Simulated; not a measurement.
The gradient vanishes at this geometry of [BH3(SiH3)]− (point group C3v).

```xyz
8

B      0.0000     1.1309     0.1198
H      1.0126     1.5765    -0.4209
H      0.0000     1.3918     1.3233
H     -1.0126     1.5765    -0.4209
Si     0.0000    -0.8889    -0.0942
H      0.0000    -1.7380     1.1761
H     -1.1715    -1.5244    -0.8416
H      1.1715    -1.5244    -0.8416
```
Charge -1, spin multiplicity 1.

Question: Minimum or saddle, according to PBE/def2-TZVPD, restricted as run?

Answer: First-order saddle, 185i cm⁻¹. Harmonic wavenumbers (cm⁻¹): 185i, 428, 428, 548, 707, 707 (the lowest ones). The lowest imaginary mode moves all six hydrogens, twisting the BH3 and SiH3 groups against each other about the B–Si bond. Stepping along it and relaxing lowers the energy by 1.55 kcal/mol: the bonds are kept, in a shape that is tetrahedral (that point against this one: another conformation, H–B–Si–H torsions 60° against 0/120°), and the point group is then C3v (minimum).
